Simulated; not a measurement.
Isoelectronic series with 4 electrons, each ion in its NIST ground configuration. Method: scalar-relativistic Kohn-Sham, LDA (Slater exchange, Perdew-Wang correlation), spin-unpolarised, spherical densities, finite nucleus; Fermi nuclear charge, rms radius of each element as measured or else 0.836 A^(1/3) + 0.57 fm; computed with a radial shooting solver on a logarithmic mesh with Libxc functionals. Total energies (hartree) and mean radii <r> (bohr):

ion    configuration  E (hartree)       2s       1s
Be          [He] 2s2    -14.44930    2.619   0.4250
Mg8+        [He] 2s2   -161.47012   0.5729   0.1302
Ca16+       [He] 2s2   -470.39705   0.3228  0.07644
Ni24+       [He] 2s2   -944.71049   0.2236  0.05383
Kr32+       [He] 2s2  -1589.89495   0.1701  0.04130
Ru40+       [He] 2s2  -2413.76444   0.1365  0.03330
Te48+       [He] 2s2  -3426.94625   0.1132  0.02771
Nd56+       [He] 2s2   -4643.6173  0.09594  0.02355
Er64+       [He] 2s2   -6082.4927  0.08261  0.02031
Os72+       [He] 2s2   -7768.6757  0.07188  0.01768
Po80+       [He] 2s2   -9735.8995  0.06298  0.01550
U88+        [He] 2s2  -12029.9717  0.05540  0.01362
Fm96+       [He] 2s2  -14717.9515  0.04877  0.01197

Estimate the row of Hs104+ ([He] 2s2).

Answer. E (hartree) -17894.3691; 2s 0.04284; 1s 0.01048.

Timing: 14 timed runs behind this took 0.03 to 2.7 s of wall time each (median 0.03 s), on one thread of Arm Neoverse V2. The hosts were shared, so the times are rough.
